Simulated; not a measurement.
Ideal-gas functions of AlBFH3SSi, SMILES `F[B]1[AlH][SiH2]S1` at 500 K and 1 bar, from a frequency run at PBE0-D4/def2-TZVP.

Molar mass 119.97 g/mol, point group Cs (symmetry number 1), electronic degeneracy 1, moments of inertia 154.387, 237.635, 386.258 u Å². Harmonic wavenumbers (cm⁻¹, unscaled): 40, 260, 284, 291, 387, 389, 454, 477, 481, 543, 632, 699, 840, 946, 1306, 1911, 2198, 2205.

Use S(trans) = R[1.5 ln M + 2.5 ln T − 1.1517]; rotational temperatures θ = 24.2544 K / I; S(rot) = R[ln(√π/σ · √(T³/θAθBθC)) + 1.5]; for each mode x = 1.438777 ν̃/T, S = R[x/(eˣ − 1) − ln(1 − e⁻ˣ)] and H = RT x/(eˣ − 1); 1 cm⁻¹ = 0.0119627 kJ/mol; R = 8.31446 J/(mol·K).

Task: By hand: the entropy, in J/(mol·K).

Result: Translation 179.3. Rotation: θ = 0.1571, 0.1021, 0.0628 K, giving 123.4. Vibration, mode by mode: 26.29, 10.92, 10.22, 10.03, 7.84, 7.80, 6.66, 6.30, 6.25, 5.40, 4.40, 3.78, 2.74, 2.16, 0.94, 0.22, 0.11, 0.11, in all 112.2. Electronic 0.0. Sum 414.9 J/(mol·K).

Task: By hand: H − E and G − E in kJ/mol, counted from the electronic energy.

Result: Zero-point energy ½ × 14343 × 0.0119627 = 85.8; thermal vibration 29.3; translation, rotation and pV give 4 RT = 16.6. H − E = 131.7 kJ/mol, and G − E = 131.7 − 500 × 414.9/1000 = -75.8 kJ/mol.

Vibration gives 27 % of the entropy, 26.3 J/(mol·K) of it from the mode under 150 cm⁻¹: soft modes count most, and the harmonic formula is weakest for them.

Wall times of runs on this molecule (8 atoms): PBE0-D4/def2-TZVP relaxation, 68 s; PBE0-D4/def2-TZVP vibrational analysis, 2.2 min. They ran on 2 threads of Intel Xeon Platinum 8488C. The hosts were shared with other jobs. The program was a development build.
